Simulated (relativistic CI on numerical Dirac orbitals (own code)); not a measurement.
**Calculated levels, Fl²⁶⁺**

These numbers are calculated, not measured: Dirac-Coulomb-Breit CI, separate exchange-only KLI orbitals for each configuration, model QED, unscaled Slater integrals (own radial code, finite nucleus).

Configuration list (outside the closed core [Kr] 4d10 4f14 5p6 5d10): 5s2 5f8 6s2, 5s2 5f10, 5s2 5f9 6s, 5s2 5f7 6s2 7s, 5s 5f9 6s2, 5s 5f10 6s, 5f10 6s2. The list is cut by size and lacks configurations that can hold low levels.

The lowest level is 5s2 5f8 6s2 5G_6, with 33 % of that term; Hund's rules for 5s2 5f8 6s2 give 7F with J = 6, of which the calculation keeps J, while another term leads.

```
No.  Configuration  Term   J   E (eV)   %  Lifetime (s)  jj configuration (%)
  1    5s2 5f8 6s2    5G   6   0.0000  33                        5f7/2^2 (82)
  2    5s2 5f8 6s2    5D   4   0.8522  25      4.86e+04          5f7/2^2 (88)
  3    5s2 5f8 6s2    3P   2   3.2008  25      1.13e+02          5f7/2^2 (80)
  4    5s2 5f8 6s2    7F   5   5.7690  47      2.64e-04  5f5/2^5 5f7/2^3 (83)
  5    5s2 5f8 6s2    3P   0   5.9950  35      2.44e+01          5f7/2^2 (55)
  6    5s2 5f8 6s2    7F   6   6.5915  33      1.83e-04  5f5/2^5 5f7/2^3 (75)
  7    5s2 5f8 6s2    7F   3   6.6071  34      2.17e-04  5f5/2^5 5f7/2^3 (85)
  8    5s2 5f8 6s2    5D   1   7.9343  37      2.94e-04  5f5/2^5 5f7/2^3 (79)
  9    5s2 5f8 6s2    5D   4   8.3235  23      1.91e-04  5f5/2^5 5f7/2^3 (82)
 10    5s2 5f8 6s2    3M  10   9.0920  39                5f5/2^5 5f7/2^3 (95)
 11    5s2 5f8 6s2    3I   7   9.1536  26      4.45e-04  5f5/2^5 5f7/2^3 (97)
 12    5s2 5f8 6s2    3G   5  10.0905  17      2.56e-04  5f5/2^5 5f7/2^3 (91)
 13    5s2 5f8 6s2    3K   8  10.1345  32      1.49e-01  5f5/2^5 5f7/2^3 (93)
 14    5s2 5f8 6s2    3L   9  10.6471  26      4.65e-02  5f5/2^5 5f7/2^3 (91)
 15    5s2 5f8 6s2    3G   3  10.6928  19      3.36e-04  5f5/2^5 5f7/2^3 (88)
 16    5s2 5f8 6s2    3H   5  10.9536  23      2.04e-04  5f5/2^5 5f7/2^3 (96)
 17    5s2 5f8 6s2    3H   6  11.0000  27      3.43e-03  5f5/2^5 5f7/2^3 (92)
 18    5s2 5f8 6s2    3F   2  11.3914  38      3.98e-04  5f5/2^5 5f7/2^3 (79)
 19    5s2 5f8 6s2    3I   7  11.8279  29      3.60e-03  5f5/2^5 5f7/2^3 (94)
 20    5s2 5f8 6s2    5P   2  12.3155  19      2.82e-04  5f5/2^5 5f7/2^3 (56)
 21    5s2 5f8 6s2    7F   4  12.3359  29      1.72e-04  5f5/2^4 5f7/2^4 (48)
 22    5s2 5f8 6s2    5D   3  12.7857  30      5.05e-04  5f5/2^5 5f7/2^3 (86)
 23    5s2 5f8 6s2    5H   6  13.1750  22      4.83e-04  5f5/2^5 5f7/2^3 (76)
 24    5s2 5f8 6s2    3D   2  13.2755  17      2.07e-04  5f5/2^5 5f7/2^3 (69)
 25    5s2 5f8 6s2    7F   4  13.4121  19      2.10e-04  5f5/2^4 5f7/2^4 (47)
 26    5s2 5f8 6s2    3H   4  13.4380  25      6.71e-04  5f5/2^5 5f7/2^3 (76)
 27    5s2 5f8 6s2    3K   8  13.7330  34      7.82e-03  5f5/2^5 5f7/2^3 (86)
 28    5s2 5f8 6s2    3H   5  14.0254  25      2.60e-04  5f5/2^5 5f7/2^3 (61)
 29    5s2 5f8 6s2    7F   0  14.3981  41      9.31e-05  5f5/2^4 5f7/2^4 (61)
 30    5s2 5f8 6s2    3H   6  14.6346  22      9.73e-05  5f5/2^4 5f7/2^4 (75)
```

Energies count from the lowest computed level; lifetimes are radiative, by E1, M1, E2, M2 decay to levels of this space only; some are left blank where a channel outside the calculation adds to the decay or the decay crosses a small, uncertain gap. Filled j subshells are mostly left out of the jj labels.

The mean weight of the leading LS term, summed over parents, in these 30 levels is 28 %, and that of the leading jj configuration (from the same eigenvectors) 79 %, so jj coupling describes them better and the LS labels are nominal.

At this charge energies of transitions that change n are usually good to better than 1 %, and those within a shell (Δn = 0) to a few per cent. Terms inside the open d or f shell come out 10 to 20 % too wide with unscaled integrals.

LS names give the leading component of a level, which can be under half, so a name can repeat, a term be missing and a line seem to break the LS rules.

Run time: the calculation behind this needed 1.7 s of wall time on one thread (processor not recorded).
